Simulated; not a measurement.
Reactions of GaH₅N₂, SMILES `[NH2][GaH][NH2]`.

Gas-phase electronic energies from the program, PBE0-D4/def2-TZVP geometries. CCSD(T)/CBS adds triple-zeta CCSD(T) − MP2 to the extrapolated MP2 energy (def2 sets, frozen cores). This one scheme is used for every species, atoms too. Functionals use def2-TZVPP. Open shells (•) are unrestricted, without spin–orbit coupling. Spin–orbit coupling would lower the free atoms: clearly for Ga. Elements past krypton have def2 core potentials. Bonds to Br, Ga, Se, Sn are less sure, by a few kJ/mol each and by 10 to 20 or more in all where they break to atoms, as the def2 sets lack core-valence functions. Scalar relativity is left out up to krypton. Each species was taken in one conformer, which may not be the lowest.

| reaction | ωB97X-V (kJ/mol) | CCSD(T)/CBS(def2) (kJ/mol) |
| --- | --- | --- |
| `[NH2][GaH][NH2]` + `N=[CH][SnH3]` → `N=[CH][GaH][NH2]` + `[NH2][SnH3]` | 35 | 36 |
| `[NH2][GaH][NH2]` + H₂Se → `[NH2][GaH][SeH]` + NH₃ | -68 | -70 |
| `[NH2][GaH][NH2]` + `C[NH][AlH][OH]` → `[NH2][GaH2]` + `C[NH][Al]([NH2])[OH]` | -43 | -41 |
| `[NH2][GaH][NH2]` → Ga• + 5 H• + 2 N• | 2479 | 2478 |
| `[NH2][GaH][NH2]` + `O[SiH2]O` → `[NH2][GaH][O][SiH2]O` + NH₃ | -47 | -45 |
| `[NH2][GaH][NH2]` + `CBr` → `[NH2][Ga]([NH2])[Br]` + CH₄ | -193 | -196 |
| `[NH2][GaH][NH2]` + `OCSC[SiH3]` → `[NH2][GaH][SiH3]` + `NCSCO` | 78 | 86 |
| `[NH2][GaH][NH2]` + HBr → `[NH2][GaH][Br]` + NH₃ | -102 | -99 |
| `[NH2][GaH][NH2]` + `CC=N` → `N=C[CH2][GaH][NH2]` + NH₃ | 45 | 42 |
| `[NH2][GaH][NH2]` + H₂O → `[NH2][GaH][OH]` + NH₃ | -25 | -19 |

Largest T1 diagnostic: 0.015, for `[NH2][GaH][SiH3]`.

Wall-clock times of runs on species here (2 to 13 atoms): PBE0-D4/def2-TZVPP single point (24 runs), 0.2 to 4 s each on 2 to 4 threads; PBE0-D4/def2-TZVP vibrational analysis (20 runs), 0.8 s to 2.7 min each on 2 to 4 threads, plus one NVIDIA H100 GPU for one of the runs. They ran on various AMD EPYC, Arm Neoverse and Intel Xeon processors (where recorded). Some hosts and some GPUs were shared with other jobs. The program was a development build.
